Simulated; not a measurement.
Input file:

```yaml
crystal:
  periodic: [false, false, false]
  atoms:
    - { symbol: "N", position_ang: [-0.6924, 1.1912, 1.7971] }
    - { symbol: Si, position_ang: [-0.5653, -0.2001, 0.9229] }
    - { symbol: "N", position_ang: [0.2412, 0.4366, -0.3977] }
    - { symbol: Si, position_ang: [0.8866, -0.8493, -1.3383] }
    - { symbol: Cl, position_ang: [1.6368, -0.1023, -3.0594] }
    - { symbol: H, position_ang: [0.1891, 1.64, 1.9188] }
    - { symbol: H, position_ang: [-1.2063, 1.9165, 1.2179] }
    - { symbol: H, position_ang: [-1.8488, -0.6508, 0.4865] }
    - { symbol: H, position_ang: [0.2638, -1.1115, 1.7571] }
    - { symbol: H, position_ang: [-0.3504, 0.9934, -0.9281] }
    - { symbol: H, position_ang: [1.8433, -1.6371, -0.6048] }
    - { symbol: H, position_ang: [-0.3207, -1.6817, -1.7379] }
basis:
  gaussian: { orbitals: def2-mTZVP }
hamiltonian:
  xc: b3lyp
  dispersion: d4
relax:
  f_tol: 0.015
  max_steps: 40
```

Run as:

```bash
$ dft run input.yaml --threads 2 --pin off --max-ram 3072MiB --backend cpu --events-out ev --progress --plain --runs-dir out
```

Hardware: 2 threads of Arm Neoverse V2, with other jobs on the host.

Roughly how long does this run take, and how much memory?

87 s, with a peak of 0.3 GiB, for 25 ionic steps.
